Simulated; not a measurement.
Results of a calculation; reference values are marked as such.
Trend from Hf to Rn: ionisation energy by Delta-SCF between NIST ground configurations, and size. Code: a radial shooting solver on a logarithmic mesh with Libxc functionals. Model: Dirac Kohn-Sham, BLYP, spin-unpolarised, spherical densities, point nucleus; open shells are shared between the two j in proportion to 2j + 1.

\begin{tabular}{lrrrrrr}
species & configuration & configuration of the ion & IE (eV) & NIST (eV) & kind & r at 0.001 e/bohr^3 (bohr) \\ \hline
Hf & [Xe] 4f14 5d2 6s2 & [Xe] 4f14 5d1 6s2 & 6.378 & 6.825 & exp. & 4.99 \\
Ta & [Xe] 4f14 5d3 6s2 & [Xe] 4f14 5d3 6s1 & 8.396 & 7.550 & exp. & 4.90 \\
W & [Xe] 4f14 5d4 6s2 & [Xe] 4f14 5d4 6s1 & 8.819 & 7.864 & exp. & 4.81 \\
Re & [Xe] 4f14 5d5 6s2 & [Xe] 4f14 5d5 6s1 & 9.195 & 7.834 & exp. & 4.71 \\
Os & [Xe] 4f14 5d6 6s2 & [Xe] 4f14 5d6 6s1 & 9.537 & 8.438 & exp. & 4.63 \\
Ir & [Xe] 4f14 5d7 6s2 & [Xe] 4f14 5d7 6s1 & 9.854 & 8.967 & exp. & 4.54 \\
Pt & [Xe] 4f14 5d9 6s1 & [Xe] 4f14 5d9 & 9.255 & 8.959 & exp. & 4.38 \\
Au & [Xe] 4f14 5d10 6s1 & [Xe] 4f14 5d10 & 9.484 & 9.226 & exp. & 4.30 \\
Hg & [Hg] & [Xe] 4f14 5d10 6s1 & 10.708 & 10.438 & exp. & 4.33 \\
Tl & [Hg] 6p1 & [Hg] & 5.293 & 6.108 & exp. & 4.59 \\
Pb & [Hg] 6p2 & [Hg] 6p1 & 6.660 & 7.417 & exp. & 4.76 \\
Bi & [Hg] 6p3 & [Hg] 6p2 & 7.972 & 7.286 & exp. & 4.80 \\
Po & [Hg] 6p4 & [Hg] 6p3 & 9.263 & 8.418 & exp. & 4.76 \\
At & [Hg] 6p5 & [Hg] 6p4 & 10.549 & 9.318 & exp. & 4.69 \\
Rn & [Rn] & [Hg] 6p5 & 11.840 & 10.749 & exp. & 4.61 \\
\end{tabular}

Reference values: NIST Atomic Spectra Database (exp. = measured, semi-emp. = semi-empirical, theory = theoretical value adopted there). Spin polarisation and multiplet splitting are left out, so open shells lie too high by an amount that depends on their filling. Sharing an open shell by 2j + 1 raises it above the true ground level by a part of the spin-orbit splitting, which enters the differences from NIST.

Beside tabulated values, note that spin-unpolarised runs miss the spin-polarisation part of the exchange energy of open shells.

Time and hardware: 30 timed runs behind this took 0.14 to 0.16 s of wall time each (median 0.14 s), on one thread (processor not recorded).
